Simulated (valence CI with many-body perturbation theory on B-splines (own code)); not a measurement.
Results of a calculation; reference values are marked as such.
**Mt LXXVII: input, log and results**

Level of theory: configuration interaction combined with many-body perturbation theory (CI+MBPT): five valence electrons over a frozen Dirac-Fock core [Ar] 3d10, a basis of 6 s, 6 p, 5 d, 3 f, 1 g functions for each j, with the one-electron correlation potential Σ1 (screened to all orders), the two-electron term Σ2, the three-electron term Σ3, Breit, model QED; selected single and double excitations, second order for the rest, scaled by the run's own slope (own B-spline code, finite nucleus).

Command, and the settings that its task file holds:

```sh
python run_cv.py task.json out
```

```
atom Mt  Z=109  mass_number=277  rms_radius_fm=6.0196
core [Ar] 3d10
valence 4s2 4p3
avg = 1
basis = S
breit = 1
cap = 20000
capref = 1200
cscale = 1
de = 0.0
dress = 0
eps = 2e-08
extrap = 1
h = 0.27
hh = 1
l2 = 3
lcore = 6
maxit = 60
n2 = 5
natural = 1
nlev = 30
nno = [3, 3, 3, 2, 1]
nroot = 26
nsp = [3, 3, 2, 1, 0]
pt2 = 1
qed = 1
rpa = 1
s1 = 1
s2 = 1
s3 = 1
screen = 1
tol = 2e-05
whole = 1
```

It took 47 s on 1 thread of Arm Neoverse V1, on a shared host.

Log. The first blocks belong to the next ion, which gives the ionisation energy. Fields: 2J, parity (1 odd), roots, reference size, generating configurations, candidates as configurations/state functions, variational space P, stored matrix elements, Davidson steps; e2 is the range of second-order energies in hartree. The first line gives the box (bohr), its intervals, the orbitals and the steps of their self-consistent field. Window is the range of levels sought, series limit the energy at which the first omitted orbital would enter, core excitation an estimate of the first excitation out of the core, left out the lowest levels not solved, and shifts from estimates the range by which levels moved from their first estimate, all in cm⁻¹.

```
rmax 1.5 intervals 54 orbitals 36 references ['4s2 4p3', '4s2 4p2 4d', '4s 4p4', '4s2 4p2 4f', '4s2 4p 4d2'] scf 3 t 1.2
2J=0 par=0 roots 2 ref 22 generators 5 cand 2465/3814 P 827/1181 nnz 0 it 0
2J=0 par=0 roots 2 ref 22 generators 7 cand 2353/3925 P 1151/1694 nnz 0 it 5
   second order: generators 11 cand 3631/6640 e2 -0.00002 -0.00000
reference levels 591, estimated 119, window 10563718 1/cm; series limit 22021549, core excitation 31121098
2J=3 par=1 roots 5 ref 38 generators 7 cand 6130/52404 P 1011/3989 nnz 1.6e+06 it 5
2J=3 par=1 roots 5 ref 38 generators 21 cand 11076/115566 P 3322/18724 nnz 2.6e+07 it 7
   second order: generators 28 cand 10672/137526 e2 -0.00009 -0.00002
2J=3 par=0 roots 7 ref 91 generators 9 cand 6717/57776 P 994/3998 nnz 1.6e+06 it 5
2J=3 par=0 roots 7 ref 91 generators 22 cand 11750/128669 P 3328/19989 nnz 3e+07 it 9
   second order: generators 35 cand 11384/144274 e2 -0.00017 -0.00004
2J=5 par=0 roots 7 ref 103 generators 7 cand 6245/62207 P 911/3991 nnz 1.7e+06 it 5
2J=5 par=0 roots 7 ref 103 generators 24 cand 12679/172621 P 3125/19987 nnz 3.1e+07 it 9
   second order: generators 36 cand 11900/186599 e2 -0.00029 -0.00009
2J=5 par=1 roots 6 ref 39 generators 9 cand 7928/80774 P 912/3997 nnz 1.7e+06 it 5
2J=5 par=1 roots 6 ref 39 generators 19 cand 10965/141187 P 3124/20000 nnz 3e+07 it 5
   second order: generators 37 cand 13630/216473 e2 -0.00071 -0.00014
2J=7 par=1 roots 3 ref 31 generators 7 cand 6685/73068 P 912/3998 nnz 1.7e+06 it 5
2J=7 par=1 roots 3 ref 31 generators 12 cand 9412/134811 P 2810/19997 nnz 3.4e+07 it 6
   second order: generators 28 cand 13203/225220 e2 -0.00025 -0.00007
2J=1 par=1 roots 4 ref 23 generators 7 cand 5382/27686 P 1297/3991 nnz 1.4e+06 it 5
2J=1 par=1 roots 4 ref 23 generators 16 cand 8652/55212 P 3278/12280 nnz 1.1e+07 it 6
   second order: generators 27 cand 10646/79169 e2 -0.00006 -0.00003
2J=1 par=0 roots 5 ref 54 generators 8 cand 6906/38347 P 1336/3999 nnz 1.4e+06 it 5
2J=1 par=0 roots 5 ref 54 generators 18 cand 10006/65515 P 3867/15290 nnz 1.6e+07 it 7
   second order: generators 32 cand 9840/70455 e2 -0.00006 -0.00002
2J=7 par=0 roots 4 ref 88 generators 9 cand 8062/98241 P 825/3994 nnz 1.8e+06 it 5
2J=7 par=0 roots 4 ref 88 generators 16 cand 11181/160987 P 2766/20000 nnz 3.3e+07 it 5
   second order: generators 30 cand 11924/199918 e2 -0.00076 -0.00016
2J=9 par=0 roots 2 ref 62 generators 6 cand 6350/68561 P 959/3986 nnz 1.7e+06 it 4
2J=9 par=0 roots 2 ref 62 generators 11 cand 8758/106771 P 2989/19995 nnz 3.2e+07 it 5
   second order: generators 26 cand 10451/157976 e2 -0.00022 -0.00007
2J=9 par=1 roots 1 ref 16 generators 3 cand 3791/39208 P 860/3999 nnz 2e+06 it 4
2J=9 par=1 roots 1 ref 16 generators 6 cand 5681/58635 P 1831/11890 nnz 1.6e+07 it 5
   second order: generators 12 cand 8465/125486 e2 -0.00011 -0.00011
left out: unestimated 15284100, estimated 11758368, shifts from estimates -80 to 25
operators 1.9
```

The Davidson iterations converged.

No measured spectrum was set against this ion. As an estimate, large intervals hold to a few tenths of a per cent, small ones and those within an open d or f shell to about a per cent.

```yaml
Valence_energy: -1297.447 hartree
Ionisation_energy: "6128.6 eV (NIST: 6130 ± 110 eV (theoretical))"
Reference_configurations_for_the_orbitals: 4s2 4p3, 4s2 4p2 4d, 4s 4p4, 4s2 4p2 4f, 4s2 4p 4d2
Radial_orbitals: 36
Box_radius: 1.488 bohr
Largest_variational_space: 20000
Lowest_levels: (4s^2 4p1/2^2 4p3/2) J=3/2 0.0, (4s^2 4p1/2^2 4d3/2) J=3/2 286.7, (4s^2 4p1/2^2 4d5/2) J=5/2 448.8, (4s^2 4p1/2^2 4f5/2) J=5/2 754.7, (4s^2 4p1/2 4p3/2^2) J=3/2 796.6, (4s^2 4p1/2 4p3/2^2) J=5/2 805.7, (4s^2 4p1/2^2 4f7/2) J=7/2 807.1, (4s^2 4p1/2 4p3/2^2) J=1/2 817.2, (4s 4p1/2^2 4p3/2^2) J=5/2 1001.0, (4s 4p1/2^2 4p3/2^2) J=1/2 1027.5, (4s 4p1/2^2 4p3/2^2) J=3/2 1029.0, (4s^2 4p1/2 4p3/2 4d3/2) J=5/2 [a] 1080.8, (4s^2 4p1/2 4p3/2 4d3/2) J=3/2 [a] 1082.6, (4s^2 4p1/2 4p3/2 4d3/2) J=1/2 [a] 1082.7 eV
```

Levels are named by their leading jj configuration (3d3/2^4 stands for four electrons in 3d with j = 3/2), which in mixed levels can hold well under half, so a name can repeat and another be missing. Letters in brackets count levels of one name in rising energy.
